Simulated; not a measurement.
`C=[C]([GaH2])[GaH][F]`, charge 0, multiplicity 1.

(1) Give a relaxed structure at PBE0-D4/def2-TZVP. (Estimate.)

## Answers

(1) The calculation gave: 
Z-matrix (Å, degrees):
```
C
C 1 1.343
H 1 1.092 2 122.2
H 1 1.091 2 122.8 3 -180.0
Ga 2 1.958 1 117.6 3 -0.0
Ga 2 1.944 1 115.9 3 180.0
H 5 1.570 2 121.2 1 -180.0
H 5 1.572 2 116.9 1 -0.0
F 6 1.770 2 112.1 1 -0.0
H 6 1.556 2 134.3 1 180.0
```
Point group Cs.
This is one stationary point; other conformers may exist.

Wall time of a run on this molecule: PBE0-D4/def2-TZVP vibrational analysis, 59 s. It ran on one NVIDIA H100 GPU, with 2 threads of AMD EPYC 7R13. Shared host and GPU; development build.
